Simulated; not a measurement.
Species: Br V. Configuration: [Ar] 3d10 4s2 4p1. Method: Dirac Kohn-Sham, exchange-only PBE, spin-unpolarised, spherical densities, finite nucleus; open shells fill j = l - 1/2 first; Fermi nuclear charge, rms radius 4.1629 fm; computed with a radial shooting solver on a logarithmic mesh with Libxc functionals.

Spin-orbit splittings of the eigenvalues, e(l+1/2) - e(l-1/2), with zeta = 2 splitting/(2l+1) and mean radii in bohr:

| shell | occ. | splitting (eV) | zeta (eV) | <r> j=l-1/2 | <r> j=l+1/2 |
|---|---|---|---|---|---|
| 2p | 6 | 47.54 | 31.69 | 0.1627 | 0.1666 |
| 3p | 6 | 6.858 | 4.572 | 0.5562 | 0.5666 |
| 3d | 10 | 1.096 | 0.4383 | 0.5836 | 0.5875 |
| 4p | 1 | 0.8104 | 0.5403 | 1.687 | 1.712 |

Time and hardware: the run behind this took 0.13 s (wall time) on one thread of Arm Neoverse N1. The host was shared with other jobs, which can slow a run.
